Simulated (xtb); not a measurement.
lead atom (Pb), triplet (GFN-xTB shapes and energies of metal compounds can be far from the true ones); xtb 6.7.1 with GFN2-xTB.

Starting point, a job that works:

Here is a job for xtb.
```
$ xtb mol.xyz --gfn 2 --chrg 0 --uhf 2 --json

# file mol.xyz
1

Pb     0.00000000     0.00000000     0.00000000
```

It converges to -2.20303 Eh.

Edit:
```diff
 # file mol.xyz
-1
+2
 
 Pb     0.00000000     0.00000000     0.00000000
+Pb     0.00000000     0.00000000     0.00000000
```

**Question.** Predict the outcome of the edited job.

**Answer.** The line of atom 1 was pasted twice. The program stops before any SCF cycle: `-1- Found *very* short distance of  0.000E+00 for Pb1-Pb2`.

Edit:
```diff
 1
-
```

**Question.** What happens when this is run?

**Answer.** The XYZ file lacks its comment line. The program stops before any SCF cycle: `-1- Error: Atom number missmatch in xyz file`.
